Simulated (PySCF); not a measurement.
**Computed structure and properties of [Tb(CO3)]+**

System: [Tb(CO3)]+ (singlet in the valence; each metal's 4f electrons, 8 of them, lie in its core potential, out of spins and levels); start: template (C2v). Method: PySCF 2.14.0, RKS PBE0, Tb lcecp-1-SVP with ECP54, O def2-SVP, C def2-SVP; non-relativistic Hamiltonian with scalar-relativistic core potentials where named; density fitting; no spin-orbit coupling.

Input of the relaxation:

```python
mol = gto.M(atom='''
Tb     0.00000     0.00000    -0.78124
O      1.10000    -0.00000     1.41916
O     -1.10000     0.00000     1.41916
C      0.00000     0.00000     2.09916
O      0.00000     0.00000     3.34916''',
    basis={'Tb': 'lcecp-1-SVP', 'O': 'def2-SVP', 'C': 'def2-SVP'},
    ecp={'Tb': 'lcecp-1-SVP'},
    charge=1, spin=0)
mf = dft.RKS(mol, xc='PBE0')
mf.grids.atom_grid = (50, 194)  # f atoms: unpruned, at least (60, 302)
mf = mf.density_fit()  # fitting sets: Tb AutoAux, O def2-universal-JKFIT, C def2-universal-JKFIT
mf.conv_tol = 1e-08; mf.max_cycle = 55
mf.kernel(dm0)  # dm0: converged density of the start geometry
# quasi-Newton relaxation in Cartesian coordinates to a largest gradient under 0.00045 Eh/bohr, steps kept in the point group
```

Run from Python with OMP_NUM_THREADS=2; the lines above give its settings. Where DIIS fails, smearing, a level shift and second-order steps follow.
It took 22 s on 2 threads of Arm Neoverse V1, with other jobs on the host, from the converged density of the start.

Course of the relaxation:

| step | energy above end (eV) | largest force component within the symmetry (eV/Å) |
| --- | --- | --- |
| 0 | 2.6563 | 6.383 |
| 1 | 1.2873 | 6.179 |
| 2 | 0.2251 | 4.798 |
| 3 | 0.0603 | 1.716 |
| 4 | 0.0062 | 0.659 |
| 5 | 0.0005 | 0.156 |
| 6 | 0.0000 | 0.073 |
| 7 | 0.0000 | 0.004 |

Relaxed geometry (C2v):

```xyz
5

Tb    0.0000    0.0000   -0.4192
O     1.0994    0.0000    1.2708
O    -1.0994    0.0000    1.2708
C     0.0000    0.0000    2.1050
O     0.0000    0.0000    3.2781
```

| contact | Å |
| --- | --- |
| Tb1–O2 (CO3) | 2.016 |

On the finer grid (75, 302):

| Property | Result |
| --- | --- |
| HOMO | -12.55 eV |
| LUMO | -8.23 eV |
| Dipole about the centre of mass | 10.61 D |
| Set of Mulliken populations of Tb1 outside the core potential | s 2.16, p 6.12, d 1.16, f 0.07 |
| D3(BJ) dispersion energy (not in the energies) | -0.082 eV |

```tsv
atom	Mulliken (e)	Löwdin (e)	spin (e)
Tb1	1.48	1.34	0.00
O2	-0.44	-0.21	0.00
O3	-0.44	-0.21	0.00
C4	0.50	0.13	0.00
O5	-0.12	-0.05	0.00
```

The 4f levels lie in the core potential and are missing. Their spin isn't counted.

On the grid (50, 194), as all that follows. Harmonic modes: a minimum; lowest 132 cm⁻¹ (negative: unstable), highest 2018 cm⁻¹, zero-point energy 0.442 eV.

Rigid scan of CO3 along the line from its metal:

distance to the donors' midpoint (Å), energy (eV) and a bar:
```
     1.39      2.127 ##############################
     1.49      0.847 ############
     1.59      0.189 ###
     1.69      0.000 
     1.79      0.153 ##
     1.89      0.550 ########
     1.99      1.112 ################
     2.14      2.138 ##############################
```

One start shape was tried, so this needn't be the lowest isomer.

An lcecp potential fixes the number of 4f electrons, so in runs with it no electron can move into or out of that shell.
